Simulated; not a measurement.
Ideal-gas functions of `CB(C#N)C#N` at 298.15 K and 1 bar, from a frequency run at PBE0-D4/def2-TZVP.

Molar mass 77.88 g/mol, point group Cs (symmetry number 1), electronic degeneracy 1, moments of inertia 95.445, 193.105, 285.49 u Å². Harmonic wavenumbers (cm⁻¹, unscaled): 75, 121, 175, 199, 290, 436, 490, 532, 616, 821, 844, 1156, 1163, 1320, 1417, 1454, 2340, 2346, 3008, 3110, 3168.

Use S(trans) = R[1.5 ln M + 2.5 ln T − 1.1517]; rotational temperatures θ = 24.2544 K / I; S(rot) = R[ln(√π/σ · √(T³/θAθBθC)) + 1.5]; for each mode x = 1.438777 ν̃/T, S = R[x/(eˣ − 1) − ln(1 − e⁻ˣ)] and H = RT x/(eˣ − 1); 1 cm⁻¹ = 0.0119627 kJ/mol; R = 8.31446 J/(mol·K).

By hand: the entropy, in J/(mol·K).

Translation 163.2. Rotation: θ = 0.2541, 0.1256, 0.085 K, giving 112.9. Vibration, mode by mode: 16.81, 12.90, 9.96, 8.96, 6.17, 3.51, 2.86, 2.44, 1.77, 0.80, 0.73, 0.21, 0.20, 0.11, 0.07, 0.06, 0.00, 0.00, 0.00, 0.00, 0.00, in all 67.6. Electronic 0.0. Sum 343.7 J/(mol·K).

By hand: H − E and G − E in kJ/mol, counted from the electronic energy.

Zero-point energy ½ × 25081 × 0.0119627 = 150.0; thermal vibration 10.9; translation, rotation and pV give 4 RT = 9.9. H − E = 170.8 kJ/mol, and G − E = 170.8 − 298.15 × 343.7/1000 = 68.3 kJ/mol.

Vibration gives 20 % of the entropy, 29.7 J/(mol·K) of it from the modes under 150 cm⁻¹: soft modes count most, and the harmonic formula is weakest for them.

Wall-clock times of runs on this molecule (9 atoms): PBE0-D4/def2-TZVP relaxation, 56 s; PBE0-D4/def2-TZVP vibrational analysis, 3.6 min. They ran on 2 threads (processor not recorded). The program was a development build.
